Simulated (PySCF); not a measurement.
PySCF was given this input:
```python
from pyscf import gto, scf, dft

mol = gto.Mole()
mol.atom = '''
    O     0.478150    0.787017    1.721833
    C     0.316677    0.294037    0.620183
    C     1.361165   -0.025619   -0.286545
    F     2.622479    0.180416   -0.025998
    F     1.182336   -0.554865   -1.468322
    C    -1.103463   -0.047842    0.075209
    F    -2.043680    0.266064    0.951317
    F    -1.356577    0.616009   -1.060317
    F    -1.212500   -1.354245   -0.199762
'''
mol.basis = 'sto-3g'
mol.charge = 0
mol.spin = 1
mol.verbose = 4
mol.build()

mf = dft.UKS(mol)
mf.xc = 'lda,vwn'
mf.kernel()
```

**Question.** Estimate the number of basis functions that SVWN5/STO-3G in PySCF returns for this input.

**Answer.** 45

**Question.** Estimate the Mulliken (on the basis functions themselves) charges in atom order that SVWN5/STO-3G returns for this input.

**Answer.** O1 -0.18, C2 0.03, C3 0.15, F4 0.00, F5 0.00, C6 0.24, F7 -0.07, F8 -0.09, F9 -0.09

**Question.** What total energy does SVWN5/STO-3G give?

**Answer.** -674.1739 Eh

**Question.** What <S^2> does SVWN5/STO-3G give?

**Answer.** 0.752

**Question.** Estimate the dipole moment that SVWN5/STO-3G returns for this input.

**Answer.** 2.20 D

These values belong to the state on which the SCF converged, which isn't shown to be the lowest.
